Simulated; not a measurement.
Reactions of `N[SiH](Cl)Cl`.

Program: an electronic-structure code. Geometries: PBE0-D4/def2-TZVP. ΔE: electronic, gas phase. CCSD(T)/CBS is the MP2 limit (def2-TZVPP, def2-QZVPP) plus CCSD(T) − MP2 in def2-TZVPP, frozen cores. This one scheme is used for every species. DFT in def2-TZVPP. B3LYP here is the variant with VWN-RPA as its local correlation; programs differ in this. For Br, Ge outer-core shells are correlated without core-valence functions, which leaves a few kJ/mol of doubt a bond. Scalar relativity is left out up to krypton. One conformer a species, not always the lowest.

| reaction | CCSD(T)/CBS(def2) (kJ/mol) |
| --- | --- |
| `N[SiH](Cl)Cl` + HBr → `N[SiH](Cl)Br` + HCl | 4 |
| `N[SiH](Cl)Cl` + `[F][GeH2][CH2][GeH3]` → `N[SiH](Cl)[GeH2][F]` + `Cl[CH2][GeH3]` | 173 |
| `N[SiH](Cl)Cl` + silanol → `N[SiH](Cl)O[SiH3]` + HCl | -29 |
| `N[SiH](Cl)Cl` + `FCOC(F)(F)F` → `FC(F)(F)O[SiH](Cl)Cl` + `NCF` | -50 |
| `N[SiH](Cl)Cl` + CH₃OH → `CO[SiH](N)Cl` + HCl | ? |

**Question.** Fill in the missing values. (Best estimate.)

**Answer.** The calculation gave: `N[SiH](Cl)Cl` + CH₃OH → `CO[SiH](N)Cl` + HCl: -10.7 kJ/mol.

Largest T1 diagnostic: 0.012, for `FCOC(F)(F)F`.

Wall times of runs on species here: PBE0-D4/def2-TZVP vibrational analysis (11 runs), 1.5 s to 2.7 min each. They ran on 2 to 4 threads of various AMD EPYC and Arm Neoverse processors (where recorded), plus one NVIDIA H100 GPU for one of the runs. Some shared hosts and GPUs; development build.
